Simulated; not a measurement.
Basis sets compared for HfCp*H3 (C10H18Hf). Charge 0, multiplicity 1. Geometry PBE-D4/def2-SVP. The program on 2 threads of AMD EPYC 7R13 on a shared host and a share (18 GiB) of an NVIDIA H100 80GB HBM3; times are rough, and most runs start from earlier orbitals.

```xyz
29

Hf    0.8901   -0.7747    1.4383
C    -2.5715   -0.7931    0.5905
C    -1.2092   -0.3101    0.1840
C    -0.6283    0.9637    0.5073
C    -1.2230    1.9779    1.4388
C     0.6169    1.0848   -0.1945
C     1.5146    2.2876   -0.2313
C     0.8094   -0.1209   -0.9593
C     1.9645   -0.3813   -1.8816
C    -0.3158   -0.9776   -0.7253
C    -0.5445   -2.3378   -1.3158
H    -3.3329   -0.4837   -0.1593
H    -2.8802   -0.3814    1.5699
H    -2.6134   -1.8963    0.6694
H    -0.4534    2.6614    1.8469
H    -1.7379    1.4969    2.2956
H    -1.9806    2.6023    0.9164
H     2.5841    2.0062   -0.2933
H     1.2888    2.9153   -1.1216
H     1.3927    2.9207    0.6677
H     2.9264   -0.0353   -1.4516
H     1.8276    0.1592   -2.8445
H     2.0734   -1.4586   -2.1102
H     0.3925   -2.7784   -1.7070
H    -1.2730   -2.2884   -2.1552
H    -0.9628   -3.0466   -0.5708
H     1.8549    0.5920    2.2937
H     2.0201   -2.1047    0.7414
H    -0.4295   -1.4990    2.5614
```

In the def2 sets Hf takes a core potential; there is no spin–orbit coupling. Single mean-field runs in def2-TZVP are fitted with def2-universal-jkfit.

Binding counts from free atoms (Hf triplet, C triplet, H doublet) in the same basis, without a counterpoise term.

```
           level  functions  energy (Eh)  HOMO (eV)  LUMO (eV)  binding per atom (eV)  wall time
 PBE-D4/def2-SVP        262    -439.1282      -5.68      -1.99                   4.48      1.9 s
PBE0-D4/def2-SVP        262    -439.1654      -6.74      -1.17                   4.43      2.2 s
```

Question: Estimate the rows for PBE-D4/def2-TZVP (with forces), PBE0-D4/def2-TZVP.

Answer: 
```tsv
level	functions	energy (Eh)	HOMO (eV)	LUMO (eV)	binding per atom (eV)	wall time
PBE-D4/def2-TZVP (with forces)	458	-439.5549	-5.71	-2.00	4.44	3.1 s
PBE0-D4/def2-TZVP	458	-439.5859	-6.72	-1.13	4.38	2.2 s
```
